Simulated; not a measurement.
CH9GaSi2 (`[CH3][Ga]([SiH3])[SiH3]`). Charge 0, multiplicity 1.

```xyz
13

C    -0.509    1.931   -0.670
Ga    0.004    0.131   -0.037
Si    0.703   -1.521   -1.667
Si   -0.172   -0.364    2.328
H    -0.361    2.693    0.097
H     0.031    2.217   -1.574
H    -1.576    1.913   -0.916
H     1.136   -2.809   -1.058
H     1.833   -1.009   -2.497
H    -0.421   -1.822   -2.601
H     0.656    0.586    3.128
H     0.258   -1.745    2.682
H    -1.583   -0.201    2.784
```

(1) List the harmonic frequencies (cm⁻¹, unscaled) at PBE0-D4/def2-TZVP. (Best estimate.)

(2) Is this a minimum?

Answers

(1) Computed: 45i, 34i, 28i, 76, 112, 121, 290, 346, 373, 442, 448, 495, 561, 653, 739, 845, 873, 931, 934, 941, 943, 1217, 1438, 1448, 2187, 2191, 2197, 2198, 2212, 2215, 3042, 3122, 3153.

(2) No: 1 imaginary mode, so it is a saddle point.

Wall-clock times of runs on this molecule (13 atoms): PBE0-D4/def2-TZVP relaxation, 22 s; PBE0-D4/def2-TZVP vibrational analysis, 3.8 min. They ran on 4 threads (processor not recorded). The program was a development build.
